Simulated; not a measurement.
`[CH3][Ge]([CH3])([OH])[F]` + `N[SiH](N)N` → `CN[SiH](N)N` + `[CH3][GeH]([OH])[F]`  (substitution at a C–Ge bond)

Computed with an electronic-structure code on PBE0-D4/def2-TZVP structures; ΔE is electronic, products minus reactants. CBS: MP2 limit from def2 TZ/QZ plus the TZ coupled-cluster correction, frozen cores. DFT in def2-TZVPP. For Ge outer-core shells are correlated without core-valence functions, which leaves a few kJ/mol of doubt a bond. Scalar relativity is left out up to krypton. One conformer a species, not always the lowest.

`[CH3][Ge]([CH3])([OH])[F]`:

Cartesian coordinates in Å:
```
C 0.408 -1.206 -1.145
Ge 0.348 0.196 0.188
C -1.289 1.185 0.424
O 0.805 -0.393 1.795
F 1.596 1.328 -0.285
H 0.160 -0.801 -2.127
H -0.302 -1.996 -0.896
H 1.411 -1.632 -1.189
H -1.580 1.665 -0.511
H -1.137 1.949 1.186
H -2.089 0.518 0.747
H 1.668 -0.813 1.815
```

`N[SiH](N)N`:

Cartesian coordinates in Å:
```
N 0.434 -1.520 0.090
Si 0.130 0.103 -0.356
N -1.581 0.195 -0.445
N 1.060 1.019 0.757
H 1.366 -1.809 0.334
H -0.096 -2.265 -0.331
H 0.577 0.608 -1.686
H -2.021 0.927 -0.978
H -2.160 -0.103 0.324
H 1.317 1.968 0.541
H 0.975 0.876 1.750
```

`CN[SiH](N)N`:

```xyz
14

C     0.887    1.280   -1.347
N     0.560    0.870    0.000
Si    0.008   -0.670    0.492
N    -1.115   -1.157   -0.710
N    -0.433   -0.431    2.134
H     0.549    2.302   -1.549
H     0.384    0.620   -2.055
H     1.963    1.234   -1.560
H     1.000    1.428    0.714
H     0.966   -1.813    0.544
H    -1.301   -2.135   -0.861
H    -1.904   -0.585   -0.964
H    -0.458   -1.216    2.764
H    -1.104    0.273    2.397
```

`[CH3][GeH]([OH])[F]`:

Cartesian coordinates in Å:
```
C -0.546 0.112 -1.206
Ge 0.146 0.262 0.582
O 1.190 -1.137 0.851
F -1.184 0.121 1.702
H -1.016 -0.864 -1.321
H 0.264 0.206 -1.931
H -1.285 0.892 -1.391
H 0.851 1.568 0.987
H 1.581 -1.161 1.727
```

```tsv
level	ΔE (eV)
PBE0-D4	0.85
PBE0	0.85
SCS-MP2/def2-TZVPP	0.89
CCSD/def2-TZVPP	0.90
```

What does CCSD(T)/CBS give? (An estimate is asked.)

The calculation gave: +0.91 eV. The listed levels differ from it by -0.06, -0.06, -0.02, -0.01 eV.

Largest T1 diagnostic among the species: 0.011.

In def2-TZVPP, CCSD(T) changes the Hartree–Fock value by +0.08 eV (the triples alone add +0.00 eV) and MP2 changes it by +0.13 eV.

CCSD(T)/CBS has its own doubt, a few kJ/mol and more with outer-core shells, so smaller differences from it don't rank the levels.

Wall-clock times of runs on species here (9 to 14 atoms): PBE0-D4/def2-TZVPP single point (4 runs), 2.2 to 6 s each on 2 to 4 threads; PBE0-D4/def2-TZVP relaxation (4 runs), 18 to 34 s each on 2 to 4 threads, plus one NVIDIA H100 GPU for one of the runs; PBE0-D4/def2-TZVP vibrational analysis (3 runs), 86 s to 2.1 min each on 2 to 4 threads, plus one NVIDIA H100 GPU for one of the runs; CCSD(T)/def2-TZVPP single point (4 runs), 24 s to 4.9 min each on 2 to 4 threads, plus one NVIDIA H100 GPU for one of the runs. They ran on AMD EPYC 7R13 or Arm Neoverse V1. The hosts and some GPUs were shared, so the times are rough. The program was a development build.
